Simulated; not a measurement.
A set of 12 reactions (ligand exchange), with CCSD(T)/CBS values in kJ/mol:

| reaction | ΔE |
| --- | --- |
| `N[SiH2]S[SiH3]` + `C=NCS` → `C=NCS[SiH3]` + `N[SiH2]S` | 5.6 |
| `B/N=C(/O)[SiH3]` + `C[S][Mg][OH]` → `C[S][Mg][O][SiH3]` + `BN=CO` | -131.4 |
| `[OH][GaH][SiH2]F` + `O[SiH2]F` → `F[SiH2]O[SiH2]F` + `[OH][GaH2]` | -121.6 |
| `OB(F)[NH][AlH2]` + `N[SiH2]S` → `N[SiH2][S][AlH2]` + `NB(O)F` | -28.1 |
| `C[SiH2][O][ZnH]` + CH₃SH → `C[S][ZnH]` + `C[SiH2]O` | -8.0 |
| `BN([SiH3])CC=C` + `[OH][AlH][CH2]S` → `B[O][AlH][CH2]S` + `C=CCN[SiH3]` | 8.7 |
| `F[CH]([GeH3])CCl` + `N=C=S` → `S=C=[N][GeH3]` + `FCCCl` | -80.2 |
| `C[SiH](S)N[SiH3]` + `N[SiH](Cl)Cl` → `[SiH3]N[SiH](Cl)Cl` + `C[SiH](N)S` | 3.3 |
| `[SiH3][CH2][AlH][SiH2]Cl` + PH₃ → `P[SiH2]Cl` + `[AlH2][CH2][SiH3]` | -18.1 |
| `BN(C)B(C)F` + `C=N` → `C=NB(C)F` + `BNC` | 12.2 |
| `C[O][AlH][F]` + `[SiH3]S` → `[F][AlH][S][SiH3]` + CH₃OH | 16.6 |
| `[SiH3][SiH2]O[SiH2]S` + `NN` → `NN[SiH3]` + `[SiH3]O[SiH2]S` | -43.6 |

Computed with an electronic-structure code on PBE0-D4/def2-TZVP structures; ΔE is electronic, products minus reactants. CBS: MP2 limit from def2 TZ/QZ plus the TZ coupled-cluster correction, frozen cores. This one scheme is used for every species. Functionals use def2-TZVPP. B3LYP here is the variant with VWN-RPA as its local correlation; programs differ in this. For Ga, Ge, Mg outer-core shells are correlated without core-valence functions, which leaves a few kJ/mol of doubt a bond. Scalar relativity is left out up to krypton. One conformer a species, not always the lowest. Close contacts that the SMILES don't draw, and that count in the energies: Cl···Al 2.50 Å in `[SiH3][CH2][AlH][SiH2]Cl`.

**Question.** Give the mean, mean absolute and largest difference (level minus CCSD(T)/CBS, kJ/mol) for: PBE-D4, r2SCAN-D4, PBE0-D4, B3LYP-D4, ωB97X-V, ωB97M-V, PBE0, B3LYP, HF/def2-TZVPP, CCSD/def2-TZVPP, HF/def2-QZVPP, MP2/def2-QZVPP, SCS-MP2/def2-QZVPP, CCSD/CBS(def2). (An estimate is asked.)

**Answer.** Computed: 
```tsv
level	mean	mean absolute	largest
PBE-D4	4.3	11.0	26.7
r2SCAN-D4	0.3	4.1	-13.2
PBE0-D4	1.0	7.2	15.1
B3LYP-D4	-0.2	3.7	-14.2
ωB97X-V	0.0	2.1	-5.4
ωB97M-V	-0.2	2.7	-5.0
PBE0	-0.4	6.4	-16.0
B3LYP	-2.6	6.2	-20.3
HF/def2-TZVPP	-12.1	16.2	-38.4
CCSD/def2-TZVPP	-0.5	4.0	-8.6
HF/def2-QZVPP	-12.5	17.5	-39.7
MP2/def2-QZVPP	-2.2	3.3	-9.6
SCS-MP2/def2-QZVPP	-3.2	5.7	-12.1
CCSD/CBS(def2)	-1.6	2.5	-5.0
```

The largest T1 diagnostic in the set is 0.019, for `N=C=S` (customary mark 0.02).

CCSD(T)/CBS is a level of theory with its own doubt, and the functionals carry their triple-zeta basis error, so these figures describe this set and don't rank the functionals.

Wall times of runs on species here (4 to 16 atoms): PBE-D4/def2-TZVPP single point (47 runs), 0.4 to 4.6 s each on 2 to 4 threads, plus one NVIDIA H100 GPU for one of the runs; wB97X-V/def2-TZVPP single point (47 runs), 0.9 to 16 s each on 2 to 4 threads, plus one NVIDIA H100 GPU for one of the runs; CCSD(T)/def2-QZVPP single point (10 runs), 4.3 s to 3.7 min each on 2 to 4 threads, plus one NVIDIA H100 GPU for 5 of the runs; PBE0-D4/def2-TZVP vibrational analysis (39 runs), 7.5 s to 4.3 min each on 2 to 4 threads, plus one NVIDIA H100 GPU for 2 of the runs. They ran on various AMD EPYC, Arm Neoverse and Intel Xeon processors (where recorded). Some hosts and some GPUs were shared, and the program was a development build.
